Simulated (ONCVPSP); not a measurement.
polonium (Po), ONCV: configuration errors across variants

Po (Z = 84), optimised norm-conserving Vanderbilt (ONCV), made with ONCVPSP 4.0.1 (BLYP, scalar-relativistic). Core [Xe] 4f14, reference 5d10 6s2 6p4. Waves: 6s: rc 1.70 bohr, ncon 5, nbas 9, qcut 3 1/bohr, 2 projectors, debl 3 Ha; 6p: rc 2.10 bohr, ncon 4, nbas 7, qcut 3.6 1/bohr, 2 projectors, debl 3.7 Ha; 5d: rc 1.90 bohr, ncon 5, nbas 10, qcut 7.2 1/bohr, 2 projectors, debl 3.7 Ha. Local part: polynomial inside 1.60 bohr (lpopt 5, dvloc0 -1 Ha). Core correction: Teter function, fcfact 4, rcfact 1.3.

All-electron excitation energies from the reference (eV): (1) 5d10 6s2 6p3 9.080; (2) 5d10 6s2 6p2 25.989; (3) 5d10 6s2 6p1 51.486; (4) 5d10 6s1 6p4 21.249.

Errors AE − PS in meV (a dash: test not solved or not reliable):

| change | (1) | (2) | (3) | (4) | bound ghosts | GHOST(+) flags above zero |
| --- | --- | --- | --- | --- | --- | --- |
| base | -3.4 | -6.9 | -7.5 | -6.3 | none | s, p |
| local potential polynomial inside 1.35 bohr (lpopt 5, dvloc0 3 Ha) | -3.3 | -6.7 | -6.9 | -6.2 | none | s, p |
| s: qcut 3.5; p: qcut 4.2; d: qcut 8.4 | -3.4 | -6.8 | -6.7 | -6.7 | none | s, p |
| d: ncon 4, nbas 9 | -3.4 | -7.0 | -8.1 | -6.5 | none | s, p |
| p: qcut 4.1 | -3.4 | -7.1 | -7.9 | -6.8 | none | s, p |
| all radii but the core radius scaled by about 0.95 (s 1.62, p 2.00, d 1.80 bohr); local potential polynomial inside 1.52 bohr (lpopt 5, dvloc0 -1 Ha) | -3.2 | -6.3 | -6.4 | -5.3 | none | s, p |
| p: qcut 5.2 | -3.5 | -7.2 | -8.1 | -7.1 | none | s, p |

(1) Give the same row for: local potential polynomial inside 1.60 bohr (lpopt 5, dvloc0 8.5 Ha).

Answers

(1) -3.6, -8.2, -11, -7.3; bound ghosts: none; GHOST(+) flags above zero: s.

Run times: 8 timed runs behind this took 4.2 to 4.5 s of wall time each (median 4.3 s), on one thread (processor not recorded).
